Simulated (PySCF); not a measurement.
UHF on Po (polonium, neutral)

Configuration: [Xe] 4f14 5d10 6s2 6p3 6d1, high-spin 5D determinant (an excited configuration). Calculation: PySCF 2.14, in aug-cc-pVTZ-PP with one added diffuse shell each of d, f type with ECP60MDF (6s5p5d3f, 67 functions); a scalar-relativistic core potential.

```json
{"Total energy": "-236.524162 hartree", "One-electron energy": "-408.7930 hartree", "Hartree (Coulomb) energy": "189.3817 hartree", "Exchange energy": "-17.1129 hartree", "⟨S²⟩": "6.0049", "⟨L²⟩": "6.015", "Sum of ⟨r⟩": "38.07 bohr", "Sum of ⟨r²⟩": "109.7 bohr²", "Traceless quadrupole moment −½Σ⟨3z² − r²⟩ along its main axis": "15.1 e·bohr²"}
```

| shell | electrons | mean orbital energy (eV) | spread (eV) | rms radius, mean of both spins (bohr) |
| --- | --- | --- | --- | --- |
| 5s α | 1 | -201.31 | 0 | 0.875 |
| 5s β | 1 | -200.78 | 0 | 0.875 |
| 5p α | 3 | -131.52 | 0.014 | 0.990 |
| 5p β | 3 | -131.09 | 0.040 | 0.990 |
| 5d α | 5 | -46.846 | 0.061 | 1.25 |
| 5d β | 5 | -46.307 | 0.059 | 1.25 |
| 6s α | 1 | -28.348 | 0 | 2.20 |
| 6s β | 1 | -21.919 | 0 | 2.20 |
| 6p α | 3 | -13.579 | 0.025 | 2.82 |
| 6d α | 1 | -1.809 | 0 | 7.28 |

Energies and moments cover only the electrons outside the core potential. Spin-orbit coupling is strong in this species (close to jj coupling), so the high-spin LS determinant is a model state, not a physical level. The outer electron is Rydberg-like, and this basis confines it to a smaller radius and binds it less than a complete one would.
